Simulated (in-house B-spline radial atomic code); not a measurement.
Response and correlation along the 6-electron series, closed shell [He] 2s2 (2p1/2)2; the second-order energy is extrapolated in partial waves. Computed with an all-electron radial atomic-structure program (B-spline basis): relativistic RPA and second-order many-body perturbation theory on Dirac-Hartree-Fock.

Closed in jj coupling only.

```json
{"ion": "Rn80+", "Z": "86", "dipole polarisability (bohr³)": "2.9265e-05", "quadrupole polarisability (bohr⁵)": "9.0007e-08", "ratio of RPA to uncoupled dipole": "1.0406", "second order correlation energy (Eh)": "-0.28546", "C6 of two such ions (Eh bohr⁶)": "1.1661e-07"}
{"ion": "Fr81+", "Z": "87", "dipole polarisability (bohr³)": "2.7135e-05", "quadrupole polarisability (bohr⁵)": "8.1203e-08", "ratio of RPA to uncoupled dipole": "1.039", "second order correlation energy (Eh)": "-0.28554", "C6 of two such ions (Eh bohr⁶)": "1.0536e-07"}
{"ion": "Ra82+", "Z": "88", "dipole polarisability (bohr³)": "2.5169e-05", "quadrupole polarisability (bohr⁵)": "7.3301e-08", "ratio of RPA to uncoupled dipole": "1.0375", "second order correlation energy (Eh)": "-0.2857", "C6 of two such ions (Eh bohr⁶)": "9.5218e-08"}
{"ion": "Ac83+", "Z": "89", "dipole polarisability (bohr³)": "2.335e-05", "quadrupole polarisability (bohr⁵)": "6.6198e-08", "ratio of RPA to uncoupled dipole": "1.036", "second order correlation energy (Eh)": "-0.28599", "C6 of two such ions (Eh bohr⁶)": "8.6072e-08"}
{"ion": "Th84+", "Z": "90", "dipole polarisability (bohr³)": "2.1674e-05", "quadrupole polarisability (bohr⁵)": "5.9818e-08", "ratio of RPA to uncoupled dipole": "1.0347", "second order correlation energy (Eh)": "-0.28642", "C6 of two such ions (Eh bohr⁶)": "7.7844e-08"}
{"ion": "Pa85+", "Z": "91", "dipole polarisability (bohr³)": "2.0117e-05", "quadrupole polarisability (bohr⁵)": "5.4069e-08", "ratio of RPA to uncoupled dipole": "1.0333", "second order correlation energy (Eh)": "-0.28681", "C6 of two such ions (Eh bohr⁶)": "7.0398e-08"}
{"ion": "U86+", "Z": "92", "dipole polarisability (bohr³)": "1.8684e-05", "quadrupole polarisability (bohr⁵)": "4.8901e-08", "ratio of RPA to uncoupled dipole": "1.0321", "second order correlation energy (Eh)": "-0.28746", "C6 of two such ions (Eh bohr⁶)": "6.3702e-08"}
{"ion": "Np87+", "Z": "93", "dipole polarisability (bohr³)": "1.7349e-05", "quadrupole polarisability (bohr⁵)": "4.4232e-08", "ratio of RPA to uncoupled dipole": "1.0309", "second order correlation energy (Eh)": "-0.28806", "C6 of two such ions (Eh bohr⁶)": "5.7627e-08"}
{"ion": "Pu88+", "Z": "94", "dipole polarisability (bohr³)": "1.6121e-05", "quadrupole polarisability (bohr⁵)": "4.0031e-08", "ratio of RPA to uncoupled dipole": "1.0297", "second order correlation energy (Eh)": "-0.28895", "C6 of two such ions (Eh bohr⁶)": "5.2163e-08"}
{"ion": "Am89+", "Z": "95", "dipole polarisability (bohr³)": "1.4978e-05", "quadrupole polarisability (bohr⁵)": "3.6235e-08", "ratio of RPA to uncoupled dipole": "1.0286", "second order correlation energy (Eh)": "-0.28988", "C6 of two such ions (Eh bohr⁶)": "4.721e-08"}
{"ion": "Cm90+", "Z": "96", "dipole polarisability (bohr³)": "1.3916e-05", "quadrupole polarisability (bohr⁵)": "3.2802e-08", "ratio of RPA to uncoupled dipole": "1.0276", "second order correlation energy (Eh)": "-0.29079", "C6 of two such ions (Eh bohr⁶)": "4.2721e-08"}
{"ion": "Bk91+", "Z": "97", "dipole polarisability (bohr³)": "1.2933e-05", "quadrupole polarisability (bohr⁵)": "2.9704e-08", "ratio of RPA to uncoupled dipole": "1.0265", "second order correlation energy (Eh)": "-0.29199", "C6 of two such ions (Eh bohr⁶)": "3.8667e-08"}
{"ion": "Cf92+", "Z": "98", "dipole polarisability (bohr³)": "1.2022e-05", "quadrupole polarisability (bohr⁵)": "2.6903e-08", "ratio of RPA to uncoupled dipole": "1.0256", "second order correlation energy (Eh)": "-0.29354", "C6 of two such ions (Eh bohr⁶)": "3.5001e-08"}
{"ion": "Es93+", "Z": "99", "dipole polarisability (bohr³)": "1.1176e-05", "quadrupole polarisability (bohr⁵)": "2.4369e-08", "ratio of RPA to uncoupled dipole": "1.0246", "second order correlation energy (Eh)": "-0.29504", "C6 of two such ions (Eh bohr⁶)": "3.1679e-08"}
{"ion": "Fm94+", "Z": "100", "dipole polarisability (bohr³)": "1.0391e-05", "quadrupole polarisability (bohr⁵)": "2.2076e-08", "ratio of RPA to uncoupled dipole": "1.0238", "second order correlation energy (Eh)": "-0.29667", "C6 of two such ions (Eh bohr⁶)": "2.8673e-08"}
{"ion": "Md95+", "Z": "101", "dipole polarisability (bohr³)": "9.661e-06", "quadrupole polarisability (bohr⁵)": "1.9999e-08", "ratio of RPA to uncoupled dipole": "1.0229", "second order correlation energy (Eh)": "-0.29849", "C6 of two such ions (Eh bohr⁶)": "2.5947e-08"}
{"ion": "No96+", "Z": "102", "dipole polarisability (bohr³)": "8.9824e-06", "quadrupole polarisability (bohr⁵)": "1.8117e-08", "ratio of RPA to uncoupled dipole": "1.0221", "second order correlation energy (Eh)": "-0.30049", "C6 of two such ions (Eh bohr⁶)": "2.3477e-08"}
```

Task: How fast does the dipole polarisability fall along the series?

Result: From 2.927e-05 to 8.982e-06 bohr³; a fit of its logarithm against log Z from Z = 86 to 102 has slope -6.92.

Run times: 17 timed runs behind this needed 0.3 to 1.2 s of wall time each (median 0.4 s), on one thread (processor not recorded).
